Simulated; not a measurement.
Values are calculated unless marked as measured or tabulated.
Neutral copernicium, [Rn] 5f14 6d10 7s2. Level of theory: non-relativistic Kohn-Sham, exchange-only PBE, spin-polarised, spherical densities, point nucleus (a radial shooting solver on a logarithmic mesh with Libxc functionals). Every spin shell is full or empty, so the densities are truly spherical. Functionals are evaluated on that one density, not self-consistently. Rank these exchange functionals by their error against the exact value of the orbitals, and give that value: LDA, RPBE, PW91, PW86, OPTX, AM05, SOGGA, EV93, TPSS, SCAN, r2SCAN, Tao-Mo, TASK, MVS.

Answer. Exact: -595.188 hartree. From best to worst, with 100 (|E| - |E exact|)/|E exact| (equal figures are ties): MVS 0.00, PW91 +0.01, SCAN -0.06, RPBE -0.26, r2SCAN -0.27, PW86 -0.52, TPSS -0.52, EV93 -0.61, Tao-Mo -0.84, SOGGA -1.60, TASK -1.62, OPTX +2.25, AM05 -3.14, LDA -3.28.

Timing: the run behind this took 0.41 s on one thread (processor not recorded).
